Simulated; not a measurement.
Breaking a bond: BrNa, triplet (an excited spin state: the ground state is a singlet).

- ROMP2 = unnamed code with MP2 on ROHF/cc-pVDZ, cores with 3d frozen
- ROCCSD = CCSD on ROHF/cc-pVDZ, cores with 3d frozen run with an electronic-structure code
- ROCCSD(T) = CCSD(T) on ROHF/cc-pVDZ, cores with 3d frozen
- UMP2 = MP2 on UHF/cc-pVDZ, cores with 3d frozen
- UCCSD = CCSD on UHF/cc-pVDZ, cores with 3d frozen run with an electronic-structure code
- UCCSD(T) = CCSD(T) on UHF/cc-pVDZ, cores with 3d frozen
- ROCCSDT = CCSDT on ROHF/cc-pVDZ, cores with 3d frozen run with an electronic-structure code
- UCCSDT = CCSDT on UHF/cc-pVDZ, cores with 3d frozen run with an electronic-structure code
- UCCSDT(Q) = CCSDT(Q) on UHF/cc-pVDZ, cores with 3d frozen
- UKS-PBE0 = unrestricted PBE0/cc-pVDZ run with an electronic-structure code
- UKS-BLYP = unrestricted BLYP/cc-pVDZ
- UKS-PBE = unrestricted PBE/cc-pVDZ
- FCI = full CI/cc-pVDZ, cores with 3d frozen

All curves are set to zero at 4.59 Å and compared with full CI in the same basis at 4.59, 5.04, 5.65, 6.35, 7.21, 8.32, 9.74 Å.

Q: Order the methods by the spread of their error (largest minus smallest) over these points.

A: UCCSDT(Q) has the smallest spread and UKS-PBE the largest. In order (kJ/mol): UCCSDT(Q) 0.00, UCCSDT 0.01, ROCCSDT 0.01, UCCSD(T) 0.04, ROCCSD(T) 0.04, UCCSD 0.18, ROCCSD 0.18, ROMP2 0.36, UMP2 0.36, UKS-BLYP 0.38, UKS-PBE0 0.81, UKS-PBE 1.82.

Errors against full CI at some of the points (kJ/mol):

```tsv
method	5.65 Å	7.21 Å	9.74 Å
UCCSDT(Q)	0.0	0.0	0.0
UCCSDT	0.0	0.0	0.0
ROCCSDT	0.0	0.0	0.0
UCCSD(T)	0.0	0.0	0.0
ROCCSD(T)	0.0	0.0	0.0
UCCSD	-0.1	-0.2	-0.2
ROCCSD	-0.1	-0.2	-0.2
ROMP2	-0.3	-0.3	-0.4
UMP2	-0.3	-0.3	-0.4
UKS-BLYP	0.3	0.3	0.4
UKS-PBE0	0.6	0.8	0.8
UKS-PBE	1.2	1.7	1.8
```
